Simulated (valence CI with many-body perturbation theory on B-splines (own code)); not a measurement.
**Es XCIII: electric-dipole lines**

Level of theory: configuration interaction combined with many-body perturbation theory (CI+MBPT): five valence electrons over a frozen Dirac-Fock core [He], a basis of 9 s, 9 p, 8 d, 6 f, 3 g, 1 h functions for each j, with the one-electron correlation potential Σ1, the two-electron term Σ2, the three-electron term Σ3, Breit, model QED; selected CI, second order for the rest (own B-spline code, finite nucleus).

The last digits are not significant, and no measured levels were compared; by estimate large intervals hold to a few tenths of a per cent, small ones and those within an open d or f shell to about a per cent. Among the levels kept, up to 1500 cm⁻¹ of a level comes from second order outside the variational space, and about a tenth of that is noise between levels of different J, which matters for small intervals.

Lines 151 to 200 of 280 in falling wavelength, among levels below 1773.4 Ry, chosen from the strongest by gf and those to the six lowest levels. Wavelengths and rates use the calculated energies. Electric multipoles are in the length gauge, E1 and E2 with the static RPA response of the core. Weak lines are less certain than strong ones. Lines between different terms over intervals too small for the method are left out, as are lines whose strength nearly cancels. The highest levels of a list are the least certain.

Levels are named by their leading jj configuration (3d3/2^4 stands for four electrons in 3d with j = 3/2), which in mixed levels can hold well under half, so a name can repeat and another be missing. Letters in brackets count levels of one name in rising energy.

```tsv
λ vac (nm)	Upper	Lower	A (s⁻¹)	S (a.u.)
0.08047	(2s 2p1/2^2 2p3/2 3s) J=1/2	(2s 2p1/2^2 2p3/2^2) J=1/2	3.75e+14	1.93e-04
0.08039	(2s 2p1/2^2 2p3/2 3s) J=3/2 [b]	(2s 2p1/2^2 2p3/2^2) J=3/2	4.79e+14	4.92e-04
0.08039	(2s 2p1/2^2 2p3/2 3s) J=5/2	(2s 2p1/2^2 2p3/2^2) J=5/2	5.14e+14	7.91e-04
0.08038	(2s 2p1/2^2 2p3/2 3s) J=3/2 [b]	(2s 2p1/2^2 2p3/2^2) J=1/2	1.60e+11	1.64e-07
0.08029	(2s^2 2p1/2^2 3s) J=1/2	(2s^2 2p1/2^2 2p3/2) J=3/2	1.08e+15	5.54e-04
0.08018	(2s^2 2p1/2 2p3/2 3s) J=3/2 [a]	(2s^2 2p1/2 2p3/2^2) J=5/2	9.17e+13	9.34e-05
0.08014	(2s 2p1/2^2 2p3/2 3s) J=3/2 [a]	(2s 2p1/2^2 2p3/2^2) J=5/2	8.18e+14	8.31e-04
0.08010	(2s^2 2p1/2 2p3/2 3s) J=5/2	(2s^2 2p1/2 2p3/2^2) J=5/2	5.13e+14	7.80e-04
0.08009	(2s^2 2p1/2 2p3/2 3s) J=3/2 [a]	(2s^2 2p1/2 2p3/2^2) J=3/2	4.63e+14	4.69e-04
0.08004	(2s^2 2p1/2 2p3/2 3s) J=3/2 [b]	(2s^2 2p1/2 2p3/2^2) J=5/2	7.86e+14	7.96e-04
0.08001	(2s^2 2p1/2 2p3/2 3s) J=1/2	(2s^2 2p1/2 2p3/2^2) J=3/2	9.10e+14	4.60e-04
0.08001	(2s^2 2p1/2 2p3/2 3s) J=5/2	(2s^2 2p1/2 2p3/2^2) J=3/2	3.64e+13	5.52e-05
0.07994	(2s^2 2p1/2 2p3/2 3s) J=3/2 [b]	(2s^2 2p1/2 2p3/2^2) J=3/2	1.27e+14	1.28e-04
0.07953	(2s 2p1/2^2 2p3/2 3s) J=3/2 [b]	(2s 2p1/2^2 2p3/2^2) J=5/2	6.65e+13	6.60e-05
0.07718	(2s 2p1/2^2 2p3/2 3p1/2) J=3/2 [a]	(2s^2 2p1/2 2p3/2^2) J=1/2	1.28e+11	1.17e-07
0.07676	(2s 2p1/2^2 2p3/2 3p1/2) J=5/2	(2s^2 2p1/2 2p3/2^2) J=5/2	2.87e+11	3.85e-07
0.07675	(2s 2p1/2^2 2p3/2 3p1/2) J=3/2 [a]	(2s^2 2p1/2 2p3/2^2) J=5/2	6.43e+10	5.74e-08
0.07667	(2s 2p1/2^2 2p3/2 3p1/2) J=5/2	(2s^2 2p1/2 2p3/2^2) J=3/2	4.19e+10	5.59e-08
0.07666	(2s 2p1/2^2 2p3/2 3p1/2) J=3/2 [a]	(2s^2 2p1/2 2p3/2^2) J=3/2	1.55e+12	1.38e-06
0.07655	(2s 2p1/2^2 2p3/2 3p1/2) J=1/2	(2s^2 2p1/2 2p3/2^2) J=1/2	1.21e+11	5.35e-08
0.07655	(2s 2p1/2^2 2p3/2 3p1/2) J=3/2 [b]	(2s^2 2p1/2 2p3/2^2) J=1/2	4.35e+11	3.85e-07
0.07612	(2s 2p1/2^2 2p3/2 3p1/2) J=3/2 [b]	(2s^2 2p1/2 2p3/2^2) J=5/2	6.68e+11	5.82e-07
0.07604	(2s 2p1/2^2 2p3/2 3p1/2) J=1/2	(2s^2 2p1/2 2p3/2^2) J=3/2	3.92e+11	1.70e-07
0.07604	(2s 2p1/2^2 2p3/2 3p1/2) J=3/2 [b]	(2s^2 2p1/2 2p3/2^2) J=3/2	5.83e+11	5.06e-07
0.07462	(2s^2 2p1/2 2p3/2 3p3/2) J=1/2 [a]	(2s 2p1/2^2 2p3/2^2) J=1/2	5.94e+11	2.44e-07
0.07461	(2s^2 2p1/2 2p3/2 3p3/2) J=3/2 [a]	(2s 2p1/2^2 2p3/2^2) J=1/2	1.14e+11	9.31e-08
0.07442	(2s^2 2p1/2 2p3/2 3p3/2) J=3/2 [b]	(2s 2p1/2^2 2p3/2^2) J=1/2	7.03e+10	5.72e-08
0.07422	(2s^2 2p1/2 2p3/2 3p3/2) J=1/2 [b]	(2s 2p1/2^2 2p3/2^2) J=1/2	3.65e+11	1.47e-07
0.07391	(2s^2 2p1/2 2p3/2 3p3/2) J=5/2 [a]	(2s 2p1/2^2 2p3/2^2) J=5/2	4.62e+11	5.52e-07
0.07387	(2s^2 2p1/2 2p3/2 3p3/2) J=3/2 [a]	(2s 2p1/2^2 2p3/2^2) J=5/2	2.35e+11	1.87e-07
0.07386	(2s^2 2p1/2 2p3/2 3p3/2) J=7/2	(2s 2p1/2^2 2p3/2^2) J=5/2	4.94e+10	7.85e-08
0.07366	(2s^2 2p1/2 2p3/2 3p3/2) J=5/2 [b]	(2s 2p1/2^2 2p3/2^2) J=5/2	1.74e+11	2.06e-07
0.07308	(2s^2 2p1/2^2 4p3/2) J=3/2	(2s 2p1/2^2 2p3/2^2) J=1/2	7.60e+10	5.85e-08
0.07177	(2s 2p1/2^2 2p3/2 3d3/2) J=3/2 [a]	(2s 2p1/2^2 2p3/2^2) J=1/2	3.39e+14	2.48e-04
0.07173	(2s 2p1/2^2 2p3/2 3d3/2) J=1/2 [a]	(2s 2p1/2^2 2p3/2^2) J=1/2	2.00e+14	7.30e-05
0.07140	(2s^2 2p1/2^2 4f5/2) J=5/2	(2s 2p1/2^2 2p3/2^2) J=5/2	2.79e+12	3.01e-06
0.07134	(2s^2 2p1/2 2p3/2 3d3/2) J=3/2 [a]	(2s^2 2p1/2 2p3/2^2) J=1/2	1.91e+14	1.37e-04
0.07129	(2s^2 2p1/2 2p3/2 3d3/2) J=1/2 [a]	(2s^2 2p1/2 2p3/2^2) J=1/2	3.09e+14	1.11e-04
0.07125	(2s 2p1/2^2 2p3/2 3d3/2) J=3/2 [b]	(2s 2p1/2^2 2p3/2^2) J=3/2	4.94e+14	3.53e-04
0.07125	(2s 2p1/2^2 2p3/2 3d3/2) J=3/2 [b]	(2s 2p1/2^2 2p3/2^2) J=1/2	1.34e+14	9.54e-05
0.07118	(2s^2 2p1/2 2p3/2 3d3/2) J=3/2 [b]	(2s^2 2p1/2 2p3/2^2) J=1/2	3.33e+14	2.37e-04
0.07118	(2s 2p1/2^2 2p3/2 3d3/2) J=1/2 [b]	(2s 2p1/2^2 2p3/2^2) J=3/2	4.94e+14	1.76e-04
0.07117	(2s 2p1/2^2 2p3/2 3d3/2) J=1/2 [b]	(2s 2p1/2^2 2p3/2^2) J=1/2	3.90e+14	1.39e-04
0.07114	(2s 2p1/2^2 2p3/2 3d3/2) J=5/2 [a]	(2s 2p1/2^2 2p3/2^2) J=5/2	4.60e+14	4.90e-04
0.07111	(2s^2 2p1/2 2p3/2 3d3/2) J=1/2 [b]	(2s^2 2p1/2 2p3/2^2) J=1/2	2.05e+14	7.28e-05
0.07111	(2s 2p1/2^2 2p3/2 3d3/2) J=7/2	(2s 2p1/2^2 2p3/2^2) J=5/2	1.59e+14	2.26e-04
0.07110	(2s 2p1/2^2 2p3/2 3d3/2) J=3/2 [a]	(2s 2p1/2^2 2p3/2^2) J=5/2	7.93e+14	5.62e-04
0.07109	(2s^2 2p1/2^2 3d3/2) J=3/2	(2s^2 2p1/2^2 2p3/2) J=3/2	8.53e+14	6.05e-04
0.07108	(2s^2 2p1/2^2 4f7/2) J=7/2	(2s 2p1/2^2 2p3/2^2) J=5/2	4.97e+13	7.05e-05
0.07098	(2s^2 2p1/2 2p3/2 3d3/2) J=5/2 [a]	(2s^2 2p1/2 2p3/2^2) J=5/2	5.09e+14	5.39e-04
```

The run behind this needed 3 min of wall time on one thread of Arm Neoverse V1. The host was shared with other jobs, which can slow a run.
